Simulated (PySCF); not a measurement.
B(CCH)(Me)(OMe) (C₄H₇BO), SMILES C#CB(C)OC. Atoms are numbered in the order given.

```xyz
13

B      0.2012    -0.0838     0.0000
C     -0.2622    -1.5582     0.0000
C     -0.5726    -2.7351     0.0000
H     -0.8593    -3.7714     0.0000
C      1.7461     0.2243     0.0000
H      2.0297     1.2858     0.0000
H      2.2089    -0.2575    -0.8775
H      2.2089    -0.2575     0.8775
O     -0.7922     0.8325     0.0000
C     -0.6431     2.2246     0.0000
H     -1.1380     2.6411    -0.8911
H     -1.1380     2.6411     0.8911
H      0.4104     2.5438     0.0000
```
Charge 0, spin multiplicity 1.

Geometry optimised at PBE0-D3(BJ)/def2-SVP. This is a generated structure with no PubChem entry under its InChIKey; it may be hypothetical. One conformer was computed; it need not be the lowest.

The numbers are results of PySCF with PBE0/def2-TZVP, not measurements.

Atomic charges (e):

```tsv
atom	meta-Löwdin	Löwdin	Mulliken	IAO
B1	0.30	-0.68	0.21	0.38
C2	-0.12	0.00	?	-0.14
C3	-0.18	-0.06	-0.29	-0.20
H4	0.18	0.13	0.18	0.20
C5	-0.48	-0.26	?	-0.60
H6	0.11	0.13	0.11	0.14
H7	0.14	0.16	0.15	0.17
H8	0.14	0.16	0.15	0.17
O9	-0.34	0.38	?	-0.35
C10	-0.12	-0.31	?	-0.20
H11	0.12	0.12	0.14	0.15
H12	0.12	0.12	0.14	0.15
H13	0.10	0.11	0.10	0.13
```

**Question.** Some entries are withheld; supply them. (The exact figures need the calculation; the answer reports its results.)

**Answer.** 
- C2, Mulliken: -0.03
- C5, Mulliken: -0.46
- O9, Mulliken: -0.20
- C10, Mulliken: -0.20

Computed Mayer and Wiberg (Löwdin basis) orders of the bonds:
```tsv
bond	Mayer	Wiberg
B1–C2	1.04	1.18
C2–C3	2.81	2.89
C3–H4	0.98	0.92
B1–C5	1.05	1.29
C5–H6	0.96	0.87
C5–H7	0.94	0.85
C5–H8	0.94	0.85
B1–O9	1.37	1.86
O9–C10	0.92	1.42
C10–H11	0.97	0.93
C10–H12	0.97	0.93
C10–H13	0.97	0.92
```
